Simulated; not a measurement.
Results of a calculation; reference values are marked as such.
All-electron atom: Po54+ in [Ar] 3d10 4s2. Code: a radial shooting solver on a logarithmic mesh with Libxc functionals. Model: scalar-relativistic Kohn-Sham, BLYP, spin-polarised, spherical densities, finite nucleus; Fermi nuclear charge, rms radius 5.5628 fm.

Normalised radial functions P(r) = r R(r), r in bohr:

r,3p,3d,4s
0.0008561,0.0117,0.0000,0.2333
0.00108,0.0171,0.0001,0.2741
0.001373,0.0253,0.0002,0.3217
0.001745,0.0374,0.0003,0.3742
0.0022,0.0545,0.0006,0.4285
0.002797,0.0802,0.0011,0.4857
0.003556,0.1177,0.0021,0.5397
0.004485,0.1696,0.0038,0.5825
0.005701,0.2454,0.0072,0.6074
0.007247,0.3513,0.0136,0.5995
0.00914,0.4894,0.0248,0.5454
0.01162,0.6752,0.0460,0.4247
0.01477,0.9046,0.0838,0.2250
0.01863,1.1556,0.1471,-0.0438
0.02368,1.4108,0.2569,-0.3767
0.0301,1.5936,0.4343,-0.7024
0.03796,1.6039,0.6939,-0.9088
0.04826,1.3235,1.0709,-0.8777
0.06135,0.6582,1.5492,-0.4943
0.07737,-0.3274,2.0512,0.1851
0.09836,-1.4908,2.4881,0.9575
0.125,-2.4125,2.6714,1.3405
0.159,-2.7041,2.4660,0.9099
0.2005,-2.2872,1.9107,-0.2546
0.2548,-1.4311,1.1667,-1.5748
0.324,-0.6339,0.5310,-2.1291
0.4086,-0.1938,0.1740,-1.6847
0.5194,-0.0341,0.0344,-0.8144
0.6603,-0.0031,0.0037,-0.2299
0.8327,-0.0001,0.0002,-0.0374
1.059,0.0000,0.0000,-0.0025

3p: eigenvalue -6255.5 eV, 1 radial node at r = 0.0721 bohr, <r> = 0.167 bohr, 90 % of the charge inside 0.249 bohr. 3d: eigenvalue -5586.0 eV, 0 radial nodes, <r> = 0.150 bohr, 90 % of the charge inside 0.231 bohr. 4s: eigenvalue -3436.8 eV, 3 radial nodes at r = 0.0180, 0.0731, 0.192 bohr, <r> = 0.326 bohr, 90 % of the charge inside 0.461 bohr.

Time and hardware: the run behind this took 0.17 s of wall time on one thread (processor not recorded).
